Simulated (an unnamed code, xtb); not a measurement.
Molecule: SiBrCl (charge 0, singlet). SMILES: Cl[Si]Br

Atoms: Si1, Cl2, Br3. Bonds: Si1-Cl2, Si1-Br3.

Optimised bond lengths (Å) and angles (degrees) at several levels: GFN-FF with xtb; GFN1-xTB with xtb; GFN2-xTB with xtb; SVWN5/def2-TZVP with the unnamed code; PBE/def2-TZVP with the unnamed code; r2SCAN/def2-TZVP with the unnamed code; MP2/def2-TZVP with the unnamed code.

| coordinate | GFN-FF | GFN1-xTB | GFN2-xTB | SVWN5/def2-TZVP | PBE/def2-TZVP | r2SCAN/def2-TZVP | MP2/def2-TZVP |
|---|---|---|---|---|---|---|---|
| Si1-Cl2 | ___ | 2.058 | 2.046 | 2.073 | 2.097 | 2.081 | 2.073 |
| Si1-Br3 | ___ | 2.281 | 2.252 | 2.243 | 2.275 | 2.259 | 2.248 |
| Cl2-Si1-Br3 | ___ | 105.0 | 101.7 | 101.3 | 102.2 | 101.9 | 101.7 |

Task: Fill in the missing entries.

Result: 
- Si1-Cl2, GFN-FF: 2.059
- Si1-Br3, GFN-FF: 2.197
- Cl2-Si1-Br3, GFN-FF: 99.1
